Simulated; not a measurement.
A set of 12 reactions (redistribution), with CCSD(T)/CBS values in kJ/mol:

```json
{"reaction": "`[OH][Al]([SiH3])[Cl]` + `FCO[SiH2]Br` → `[OH][Al]([Cl])[Br]` + `FCO[SiH2][SiH3]`", "ΔE": "-33.3"}
{"reaction": "`[CH3][Y]([NH2])[NH2]` + `C[SiH](Cl)CCl` → `[CH3][Y]([CH3])[NH2]` + `N[SiH](Cl)CCl`", "ΔE": "67.8"}
{"reaction": "`CCO[SiH2]P` + `C[Si](F)(F)C#N` → `N#C[SiH2]P` + `CCO[Si](C)(F)F`", "ΔE": "-37.4"}
{"reaction": "`B[SiH](B)O` + `C[Si](C)(F)F` → `B[Si](C)(C)F` + `B[SiH](O)F`", "ΔE": "24.3"}
{"reaction": "`[CH3][K]` + `[CH3][Al]([OH])[SiH2]F` → `[F][K]` + `C[SiH2][Al]([CH3])[OH]`", "ΔE": "-112.5"}
{"reaction": "`O[AsH][GeH3]` + `C[SiH2]C[SiH2]O` → `O[SiH2][CH2][GeH3]` + `C[SiH2][AsH]O`", "ΔE": "17.4"}
{"reaction": "`B[CH2][GeH2][F]` + `NBCN` → `B[CH2][GeH2][NH2]` + `NCBF`", "ΔE": "40.9"}
{"reaction": "`C[O][Sn][F]` + `NC[TeH]` → `C[O][Sn][NH2]` + `FC[TeH]`", "ΔE": "92.8"}
{"reaction": "`C[O][GeH]([F])[S]C` + `O[SiH2]O` → `C[O][GeH]([OH])[F]` + `CS[SiH2]O`", "ΔE": "49.4"}
{"reaction": "`[F][SnH2][AsH2]` + `COC[SiH2]F` → `F[SiH2][CH2][SnH2][F]` + `CO[AsH2]`", "ΔE": "-26.6"}
{"reaction": "`C[SiH](F)Cl` + `C=C[N]([GeH3])[SiH2]Cl` → `F[SiH](Cl)[GeH3]` + `C=CN(C)[SiH2]Cl`", "ΔE": "82.0"}
{"reaction": "`O[Si@H](F)N[Si@H](O)Cl` + `O[SiH](O)CCl` → `O[SiH](F)CCl` + `O[SiH](O)N[SiH](O)Cl`", "ΔE": "0.9"}
```

Gas-phase electronic energies from the program, PBE0-D4/def2-TZVP geometries. CCSD(T)/CBS adds triple-zeta CCSD(T) − MP2 to the extrapolated MP2 energy (def2 sets, frozen cores). Functionals use def2-TZVPP. B3LYP here is the variant with VWN-RPA as its local correlation; programs differ in this. def2 core potentials past Kr. For As, Br, Ge, K, Sn, Te, Y outer-core shells are correlated without core-valence functions, which leaves a few kJ/mol of doubt a bond. Scalar relativity is left out up to krypton. One conformer a species, not always the lowest.

Question: Give the mean, mean absolute and largest difference (level minus CCSD(T)/CBS, kJ/mol) for: r2SCAN-D4, B3LYP-D4, ωB97X-V, ωB97M-V, B2PLYP, r2SCAN, B3LYP, HF/def2-TZVPP, MP2/def2-TZVPP, CCSD(T)/def2-TZVPP, HF/def2-QZVPP, MP2/def2-QZVPP, SCS-MP2/def2-QZVPP, HF/CBS(def2). (Best estimate.)

Answer: the program gave:
```
             level  mean  mean absolute  largest
         r2SCAN-D4   0.1            4.1      9.0
          B3LYP-D4   1.5            4.0     10.5
           ωB97X-V  -0.6            2.3     -7.2
           ωB97M-V   0.8            2.3      6.4
            B2PLYP   1.7            2.7     10.2
            r2SCAN   0.3            4.1      9.2
             B3LYP   2.6            5.3    -14.9
     HF/def2-TZVPP   1.9            4.2     14.6
    MP2/def2-TZVPP   0.3            3.2    -10.6
CCSD(T)/def2-TZVPP   0.0            2.6     12.9
     HF/def2-QZVPP   2.1            3.9     12.1
    MP2/def2-QZVPP   0.3            2.4     -8.3
SCS-MP2/def2-QZVPP   0.5            2.9     -8.3
      HF/CBS(def2)   2.1            3.9     11.7
```

The largest T1 diagnostic in the set is 0.017, for `C[O][Sn][F]` (customary mark 0.02).

CCSD(T)/CBS is a level of theory with its own doubt, and the functionals carry their triple-zeta basis error, so these figures describe this set and don't rank the functionals.

Wall times of runs on species here (2 to 15 atoms): PBE0-D4/def2-TZVPP single point (48 runs), 0.4 to 9 s each on 2 to 4 threads, plus one NVIDIA H100 GPU for 6 of the runs; r2SCAN-D4/def2-TZVPP single point (48 runs), 0.85 to 12 s each on 2 to 4 threads, plus one NVIDIA H100 GPU for 6 of the runs; B97M-V/def2-TZVPP single point (30 runs), 1.4 to 18 s each on 2 to 4 threads; CCSD(T)/def2-QZVPP single point (3 runs), 2.8 to 23 s each on 2 threads, plus one NVIDIA H100 GPU for one of the runs; PBE0-D4/def2-TZVP relaxation (48 runs), 1.5 s to 2.3 min each on 2 to 4 threads, plus one NVIDIA H100 GPU for 9 of the runs; PBE0-D4/def2-TZVP vibrational analysis (30 runs), 3.5 s to 4.9 min each on 2 to 4 threads, plus one NVIDIA H100 GPU for one of the runs. They ran on various AMD EPYC, Arm Neoverse and Intel Xeon processors (where recorded). Some hosts and some GPUs were shared, so the times are rough. The program was a development build.
